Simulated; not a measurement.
Values are calculated unless marked as measured or tabulated.
Kinetic energies: the exact non-interacting value of the Kohn-Sham orbitals and orbital-free approximations, in hartree. Species: Li2+ 1s1; Rf2+ [Rn] 5f14 7s2. Code: a radial shooting solver on a logarithmic mesh with Libxc functionals. Model: non-relativistic Kohn-Sham, exchange-only B88, spin-polarised, spherical densities, point nucleus. Every spin shell is full or empty, so the densities are truly spherical. Functionals are evaluated on that one density, not self-consistently.

| functional | Li2+ | Rf2+ |
|---|---|---|
| exact | 4.49238 | 34336.1 |
| Thomas-Fermi | 4.1109 | 32884 |
| von Weizsacker | 4.4924 | 11124 |
| TF + vW | 8.6033 | 44008 |
| TF + vW/9 | 4.6101 | 34120 |
| LC94 | 4.5881 | 34350 |
| APBEK | 4.5814 | 34355 |
| revAPBEK | 4.6215 | 34396 |
| Perdew 92 | 4.6111 | 34122 |
| Pearson | 4.3828 | 34077 |
| LKT | 7.2957 | 39290 |
| PG1 | 6.9656 | 38188 |
| DePristo-Kress | 4.6156 | 34269 |
| Ernzerhof | 4.7838 | 34182 |

Timing: of two timed runs behind this, the shorter needed 0.05 s of wall time and the longer 0.3 s, on one thread (processor not recorded).
